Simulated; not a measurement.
All-electron atom: Bk in [Rn] 5f9 7s1 7f1 (not the ground configuration). Method: Dirac Kohn-Sham, LDA (Slater exchange, Perdew-Wang correlation), spin-unpolarised, spherical densities, finite nucleus; open shells fill j = l - 1/2 first; Fermi nuclear charge, rms radius 5.82 fm (estimated from 0.836 A^(1/3) + 0.57 fm); computed with a radial shooting solver on a logarithmic mesh with Libxc functionals.

Normalised radial functions P(r) = r R(r) (large component), r in bohr:

r            6p3/2    7s1/2    5f7/2
0.0007585   0.0009   0.0222   0.0000
0.001114    0.0017   0.0279   0.0000
0.001622    0.0034   0.0341   0.0000
0.002381    0.0068   0.0404   0.0000
0.003496    0.0131   0.0453   0.0000
0.005132    0.0248   0.0460   0.0000
0.007535    0.0449   0.0387   0.0001
0.01097     0.0758   0.0195   0.0002
0.01611     0.1177  -0.0137   0.0009
0.02365     0.1562  -0.0519   0.0033
0.03473     0.1536  -0.0683   0.0117
0.05099     0.0584  -0.0282   0.0378
0.07485    -0.1236   0.0601   0.1055
0.109      -0.2219   0.0913   0.2383
0.1601     -0.0177  -0.0290   0.4171
0.235       0.2951  -0.1320   0.4784
0.345       0.1030   0.0373   0.1943
0.5065     -0.4106   0.1854  -0.4033
0.7377     -0.2306  -0.0704  -0.8773
1.083       0.5557  -0.2952  -0.9089
1.59        0.8818  -0.0018  -0.6300
2.334       0.5693   0.4708  -0.3321
3.427       0.1860   0.6018  -0.1373
4.992       0.0288   0.3658  -0.0424
7.329       0.0014   0.1032  -0.0076
10.76       0.0000   0.0115  -0.0006
15.8        0.0000   0.0003  0.0000
23.19       0.0000   0.0000  0.0000
33.78       0.0000   0.0000  0.0000
49.59       0.0000   0.0000  0.0000
72.8        0.0000   0.0000   0.0000

6p3/2: eigenvalue -26.438 eV, 4 radial nodes at r = 0.0583, 0.163, 0.371, 0.831 bohr, <r> = 1.77 bohr, 90 % of the charge inside 2.57 bohr. 7s1/2: eigenvalue -8.314 eV, 6 radial nodes at r = 0.0140, 0.0582, 0.150, 0.326, 0.686, 1.59 bohr, <r> = 3.61 bohr, 90 % of the charge inside 5.23 bohr. 5f7/2: eigenvalue -8.118 eV, 1 radial node at r = 0.396 bohr, <r> = 1.28 bohr, 90 % of the charge inside 2.10 bohr.

Run time: the calculation behind this took 0.23 s on one thread (processor not recorded).
